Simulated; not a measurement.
Input and output for Cu(CO)(SiH3) (CH₃CuOSi).

```yaml
crystal:
  periodic: [false, false, false]
  atoms:
    - {symbol: Cu, position_ang: [-0.007792, 0.007075, 0.882978]}
    - {symbol: C, position_ang: [-0.034997, -0.015364, 2.777128]}
    - {symbol: O, position_ang: [-0.053996, -0.038865, 3.907666]}
    - {symbol: Si, position_ang: [0.019123, 0.011637, -1.436864]}
    - {symbol: H, position_ang: [1.353672, 0.371454, -2.028654]}
    - {symbol: H, position_ang: [-0.949465, 0.981958, -2.054132]}
    - {symbol: H, position_ang: [-0.326544, -1.317895, -2.048132]}
basis:
  gaussian: {orbitals: def2-mTZVP}
hamiltonian: {xc: {name: BLYP}, dispersion: d4}
scf: {lower_state_search: full}
```

```sh
$ dft run in.yaml --threads 2 --pin off --events-out ev --progress --plain --max-ram 32768MiB --backend cpu
```

Output, abridged:

```
Functional definition: BLYP
1061 factors; their error is unknown
mean field evaluation 1: about -55650.6359 eV, gradient 4.8e1 eV
mean field evaluation 2: about -55596.5671 eV, gradient 2.5e2 eV
mean field evaluation 4: about -55653.3254 eV, gradient 3.3e1 eV
mean field evaluation 8: about -55654.8518 eV, gradient 7.8e-2 eV
mean field evaluation 16: about -55654.8181 eV, gradient 3.0e-5 eV
mean field evaluation 32: about -55481.4999 eV, gradient 2.8e2 eV
mean field evaluation 64: about -55617.1721 eV, gradient 7.5e1 eV
mean field evaluation 96: about -55609.0239 eV, gradient 1.5e2 eV
mean field -55654.81814637 eV, -2045.2768426885 hartree, gradient 3.0e-5 eV, S^2 0.000000; 4 other end points of the search recorded, 0 dependent functions left out
reference -55654.81851385 eV, -2045.2768561929 hartree; 30, 30 occupied and 77, 77 virtual orbitals, 1061 factors
Total energy: -55655.09662532 eV, -2045.2870766010 hartree
```

Hardware: 2 threads of AMD EPYC 7R13 on a shared host. Wall time 4.2 s.
